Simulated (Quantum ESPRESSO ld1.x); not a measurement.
Fm IV, configuration [Rn] 5f11. Calculated with ld1.x of Quantum ESPRESSO 7.5: Dirac Kohn-Sham, LDA (Slater exchange, VWN5 correlation), spin-unpolarised, spherical densities, point nucleus; open shells are shared between the two j in proportion to 2j + 1.

Normalised radial functions P(r) = r R(r) (large component), r in bohr:

r,6d3/2
0.00149,0.0001
0.002035,0.0002
0.00278,0.0003
0.003798,0.0007
0.005189,0.0014
0.007089,0.0028
0.009608,0.0056
0.01313,0.0113
0.01793,0.0222
0.0245,0.0418
0.03347,0.0734
0.04572,0.1156
0.06246,0.1539
0.08533,0.1531
0.1166,0.0704
0.158,-0.0860
0.2158,-0.2155
0.2949,-0.1486
0.4029,0.1237
0.5504,0.3340
0.7519,0.1982
1.027,-0.2223
1.403,-0.6149
1.917,-0.7523
2.598,-0.6159
3.55,-0.3358
4.849,-0.1114
6.625,-0.0194
9.051,-0.0014

6d3/2 (empty): eigenvalue -24.474 eV, 3 radial nodes at r = 0.135, 0.355, 0.882 bohr, <r> = 2.24 bohr, 90 % of the charge inside 3.31 bohr.

Time and hardware: the calculation behind this took 1 s of wall time on one thread (processor not recorded).
